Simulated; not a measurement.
Reactions of `[OH][Al]([F])[CH2][SeH]`.

Program: an electronic-structure code. Geometries: PBE0-D4/def2-TZVP. ΔE: electronic, gas phase. CCSD(T)/CBS adds triple-zeta CCSD(T) − MP2 to the extrapolated MP2 energy (def2 sets, frozen cores). This one scheme is used for every species. DFT in def2-TZVPP. For Ga, Se outer-core shells are correlated without core-valence functions, which leaves a few kJ/mol of doubt a bond. Scalar relativity is left out up to krypton. One conformer a species, not always the lowest. Close contacts that the SMILES don't draw, and that count in the energies: Se···Al 2.74 Å in `[OH][Al]([F])[CH2][SeH]`.

```csv
reaction,CCSD(T)/CBS(def2) (kJ/mol)
`[OH][Al]([F])[CH2][SeH]` + `CC` → `C[CH2][Al]([OH])[F]` + `C[SeH]`,22
`[OH][Al]([F])[CH2][SeH]` + SiH₄ → `[OH][Al]([F])[SiH3]` + `C[SeH]`,4
`[OH][Al]([F])[CH2][SeH]` + `BN` → `NB[SeH]` + `[CH3][Al]([OH])[F]`,-105
`[OH][Al]([F])[CH2][SeH]` + H₂O → `[OH][Al]([OH])[F]` + `C[SeH]`,?
`[OH][Al]([F])[CH2][SeH]` + `[SiH3][SiH3]` → `[SiH3][SiH2][SeH]` + `[CH3][Al]([OH])[F]`,-106
`[OH][Al]([F])[CH2][SeH]` + CH₃OH → `C[O][Al]([OH])[F]` + `C[SeH]`,-114
`[OH][Al]([F])[CH2][SeH]` + `[F][GaH][SH]` → `[F][Ga]([SH])[SeH]` + `[CH3][Al]([OH])[F]`,-145
`[OH][Al]([F])[CH2][SeH]` + H₂Se → `[SeH][SeH]` + `[CH3][Al]([OH])[F]`,-42
`[OH][Al]([F])[CH2][SeH]` + `[Cl][GaH][Cl]` → `[Cl][Ga]([Cl])[SeH]` + `[CH3][Al]([OH])[F]`,?
`[OH][Al]([F])[CH2][SeH]` + `[BH2][AlH][OH]` → `[OH][AlH][BH][SeH]` + `[CH3][Al]([OH])[F]`,?
```

Fill in the missing values. (Best estimate.)

Computed: `[OH][Al]([F])[CH2][SeH]` + H₂O → `[OH][Al]([OH])[F]` + `C[SeH]`: -115.0 kJ/mol; `[OH][Al]([F])[CH2][SeH]` + `[Cl][GaH][Cl]` → `[Cl][Ga]([Cl])[SeH]` + `[CH3][Al]([OH])[F]`: -146.4 kJ/mol; `[OH][Al]([F])[CH2][SeH]` + `[BH2][AlH][OH]` → `[OH][AlH][BH][SeH]` + `[CH3][Al]([OH])[F]`: -159.1 kJ/mol.

Largest T1 diagnostic: 0.014, for `[OH][AlH][BH][SeH]`.

Wall times of runs on species here (3 to 11 atoms): PBE0-D4/def2-TZVPP single point (23 runs), 0.2 to 4.7 s each on 2 to 4 threads; PBE0-D4/def2-TZVP vibrational analysis (23 runs), 0.8 s to 4 min each on 2 to 4 threads, plus one NVIDIA H100 GPU for one of the runs. They ran on various AMD EPYC and Arm Neoverse processors (where recorded). Some hosts and some GPUs were shared, so the times are rough. The program was a development build.
